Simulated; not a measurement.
The nobelium ion No+ inside a hard spherical wall (all orbitals vanish at R), configuration held at [Rn] 5f14 7s1 and not refilled when levels cross. All-electron calculation, scalar-relativistic Kohn-Sham, PBEsol, spin-unpolarised, spherical densities, finite nucleus; Fermi nuclear charge, rms radius 5.9 fm (estimated from 0.836 A^(1/3) + 0.57 fm). Program: a radial shooting solver on a logarithmic mesh with Libxc functionals. Eigenvalues in eV, with the zero of energy where the potential of the charges vanishes at infinity; a dash marks a level that is unbound or too diffuse for the functional's potential to be trusted. A positive occupied level is held by the wall or, in an anion where self-interaction has pushed it up, behind a barrier. The pressure on the wall is -dE/dV.

| R (bohr) | E (hartree) | kinetic (hartree) | e(6s) | e(6p) | e(5f) | e(7s) | e(6d, empty) | e(7p, empty) | pressure (GPa) |
|---|---|---|---|---|---|---|---|---|---|
| free | -36533.0426 | 45139.500 | -70.814 | -32.758 | -12.873 | -9.748 | -6.003 | -5.082 | 0 |
| 20 | -36533.0426 | 45139.500 | -70.814 | -32.758 | -12.873 | -9.748 | -6.003 | -5.082 | < 0.0001 |
| 12 | -36533.0426 | 45139.500 | -70.813 | -32.758 | -12.873 | -9.747 | -6.002 | -5.065 | 0.000172 |
| 8 | -36533.0407 | 45139.521 | -70.725 | -32.671 | -12.786 | -9.643 | -5.873 | -4.520 | 0.0917 |
| 7 | -36533.0357 | 45139.564 | -70.579 | -32.530 | -12.642 | -9.428 | -5.659 | -3.800 | 0.412 |
| 4 | -36532.7252 | 45141.249 | -67.538 | -29.713 | -9.489 | -1.073 | -0.363 | 12.674 | 68.5 |
| 3 | -36531.3394 | 45148.232 | -60.358 | -22.361 | -1.405 | 22.898 | 12.468 | 49.080 | 848 |

Cost: 7 timed runs behind this took 0.18 to 0.22 s of wall time each (median 0.2 s), on one thread (processor not recorded).
